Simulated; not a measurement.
Starting geometry of a relaxation: H11Si5 (intended: SMILES [SiH2][Si]([SiH3])([SiH3])[SiH3]), all coordinates scaled by 1.25.

```xyz
16

Si    -1.4236    -0.3465     2.7687
Si    -0.0969    -0.0301     0.2311
Si    -0.0031     2.7084    -0.8443
Si    -1.4683    -1.7125    -1.7285
Si     2.6626    -0.9771     0.5351
H     -1.0488     0.7982     4.1550
H     -3.2356    -0.5945     2.8746
H      0.7879     3.8422     0.3566
H      0.9177     2.8854    -2.4183
H     -1.6885     3.3580    -1.1449
H     -0.4606    -1.9653    -3.2340
H     -1.8595    -3.3754    -1.0773
H     -3.0516    -0.9804    -2.2801
H      3.1852    -1.1043     2.2842
H      2.9102    -2.6355    -0.1983
H      3.8729     0.1294    -0.2798
```
Charge 0, spin multiplicity 2.

Q: Does this structure survive relaxation with PBE0/def2-TZVP, unrestricted as run, and what comes out?

A: After 26 energy evaluations the energy has fallen by 11.01 eV and the intended bonds are there. Against the start: Newly counted as bonds: Si1–Si2 (2.88 → 2.32 Å), Si1–H6 (1.84 → 1.49 Å), Si1–H7 (1.83 → 1.49 Å), Si2–Si3 (2.94 → 2.35 Å), Si2–Si4 (2.92 → 2.34 Å), Si2–Si5 (2.93 → 2.34 Å), Si3–H8 (1.83 → 1.49 Å), Si3–H9 (1.83 → 1.49 Å), and likewise all the remaining Si–H bonds. The end point (Cs): minimum.

Final geometry:
Bonds (Å): Si1–Si2 2.322, Si1–H6 1.490, Si1–H7 1.490, Si2–Si3 2.346, Si2–Si4 2.342, Si2–Si5 2.342, Si3–H8 1.488, Si3–H9 1.489, Si3–H10 1.488, Si4–H11 1.488, Si4–H12 1.488, Si4–H13 1.488, Si5–H14 1.488, Si5–H15 1.487, Si5–H16 1.488; angles (°): Si2–Si1–H6 114.2, Si2–Si1–H7 114.2, H6–Si1–H7 109.6, Si1–Si2–Si3 110.0, Si1–Si2–Si4 108.7, Si1–Si2–Si5 108.7, Si3–Si2–Si4 109.8, Si3–Si2–Si5 109.8, Si4–Si2–Si5 109.8, Si2–Si3–H8 109.9, Si2–Si3–H9 110.8, Si2–Si3–H10 109.9, H8–Si3–H9 108.7, H8–Si3–H10 108.8, H9–Si3–H10 108.7, Si2–Si4–H11 110.1, Si2–Si4–H12 110.3, Si2–Si4–H13 110.3, H11–Si4–H12 108.8, H11–Si4–H13 108.6, H12–Si4–H13 108.8, Si2–Si5–H14 110.3, Si2–Si5–H15 110.3, Si2–Si5–H16 110.1, H14–Si5–H15 108.8, H14–Si5–H16 108.6, H15–Si5–H16 108.8.

At the end point <S²> = 0.75. Bonds are judged by distance (1.2 times the sum of covalent radii, 1.32 for bridging hydrogen, 1.5 where pieces are held stiffly; atoms across a flat four-ring of two O, N, S or halogen bridges, and doubly bridged s-block atoms, are not joined).
